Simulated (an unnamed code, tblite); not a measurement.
Cost and result up the ladder for Mn(bpy)Br2 (C10H8Br2MnN2) (23 atoms). The state is a sextet with charge 0. Geometry: PBE-D4/def2-SVP.

```tsv
atom	x (Å)	y (Å)	z (Å)
Mn1	-0.960	1.184	-2.013
N2	-0.381	-0.777	-1.297
C3	-0.650	-1.912	-1.970
C4	-0.475	-3.178	-1.403
C5	-0.032	-3.262	-0.073
C6	0.219	-2.084	0.637
C7	0.040	-0.843	-0.005
C8	0.270	0.462	0.653
C9	0.975	0.613	1.863
C10	1.142	1.893	2.400
C11	0.620	2.998	1.708
C12	-0.050	2.776	0.502
N13	-0.237	1.541	-0.002
H14	-1.036	-1.785	-2.994
H15	-0.692	-4.079	-1.994
H16	0.101	-4.240	0.413
H17	0.531	-2.125	1.690
H18	1.405	-0.263	2.369
H19	1.691	2.030	3.344
H20	0.737	4.022	2.090
H21	-0.442	3.608	-0.105
Br22	-3.201	0.655	-2.662
Br23	0.425	2.766	-3.151
```

The unnamed code on 2 threads of AMD EPYC 7R13 on a shared host and a share (18 GiB) of an NVIDIA H100 80GB HBM3; xTB runs through tblite. Times are rough, summed over both states, and most runs start from the orbitals of an earlier one. No level here is sound enough to serve as a yardstick. The other state is a quintet.

The xTB rows come from tblite. Single mean-field runs in def2-TZVP are fitted with def2-universal-jkfit.

Run but left out: HF/def2-TZVP (sextet: ⟨S²⟩ 9.42, where a pure state has 8.75); PBE0-D4/def2-TZVP, BHLYP-D4/def2-TZVP, CAM-B3LYP-D4/def2-TZVP (charge +1 quintet: ⟨S²⟩ 6.37 to 6.63, where a pure state has 6.00).

Raw xTB energies of ions are shifted by several eV, and xTB has no spin-polarisation term.

| level | functions | wall time |
| --- | --- | --- |
| GFN2-xTB | 83 | – |
| GFN1-xTB | 91 | – |
| PBE-D4/def2-TZVP | 561 | 16 s |
| r2SCAN-D4/def2-TZVP (with forces) | 561 | 20 s |

Estimate what each level gives for the vertical IE (eV).


```json
{"level": "GFN2-xTB", "vertical IE (eV)": "11.35", "remarks": "–"}
{"level": "GFN1-xTB", "vertical IE (eV)": "11.65", "remarks": "–"}
{"level": "PBE-D4/def2-TZVP", "vertical IE (eV)": "7.00", "remarks": "spin-contaminated (⟨S²⟩ 6.16) (+1 quintet)"}
{"level": "r2SCAN-D4/def2-TZVP (with forces)", "vertical IE (eV)": "7.36", "remarks": "spin-contaminated (⟨S²⟩ 6.27) (+1 quintet)"}
```
